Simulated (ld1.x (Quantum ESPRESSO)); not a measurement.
## Building the PAW potential for Dy (LDA (PZ), scalar-relativistic).

dysprosium, PAW, made with ld1.x (Quantum ESPRESSO) 7.5 (LDA (PZ), scalar-relativistic). Core [Kr] 4d10, reference 4f10 5s2 5p6 5d0 6s0 6p0 (charge +2). Waves: 5s (bound): rcut 1.85, rcutus 2.05 bohr; 6s (bound, empty): rcut 1.85, rcutus 2.05 bohr; 5p (bound): rcut 2.45, rcutus 3.15 bohr; 6p (bound, empty): rcut 2.45, rcutus 3.15 bohr; 5d (bound, empty): rcut 2.50, rcutus 3.30 bohr; 5d channel at 1.2 Ry: rcut 2.50, rcutus 3.30 bohr; 4f (bound): rcut 1.10, rcutus 1.30 bohr; 4f channel at 2.7 Ry: rcut 1.10, rcutus 1.30 bohr. Local part: all-electron potential smoothed inside 2.00 bohr (lloc = -1). Core correction: Bessel-smoothed model core, default radius (core density twice the valence density). Augmentation charge: BG, radius 0.80 bohr.

All-electron outer shells of the reference configuration (LDA (PZ), scalar-relativistic, ld1.x):

| shell | level (eV) | outermost node (bohr) | outermost maximum (bohr) |
| --- | --- | --- | --- |
| 4p | -305.02 | 0.28 | 0.51 |
| 4d | -166.91 | 0.26 | 0.53 |
| 5s | -63.29 | 0.63 | 1.16 |
| 5p | -39.62 | 0.67 | 1.33 |
| 4f | -17.38 | – | 0.54 |
| 6s | -14.52 | 1.55 | 3.00 |
| 5d | -13.74 | 0.76 | 1.94 |
| 6p | -9.99 | 1.85 | 3.71 |

(1) Is the overlap operator S = 1 + Σ q|β⟩⟨β| positive definite (Bessel basis up to 400 Ry)?

Answers

(1) No: its lowest eigenvalue is -0.010, in the s channel, so the generalised eigenproblem breaks down once the basis is large enough.

Test run stopped at test 1 of 9 (negative rho).

The ghost test of this file was not conclusive. Its overlap operator is not positive definite in a basis up to 400 Ry (lowest eigenvalue s -0.01), so the file is unfit for use: the generalised eigenproblem breaks down once the basis is large enough, and its test numbers describe a broken file.

Timing: the run behind this needed 1.7 s of wall time on one thread (processor not recorded).
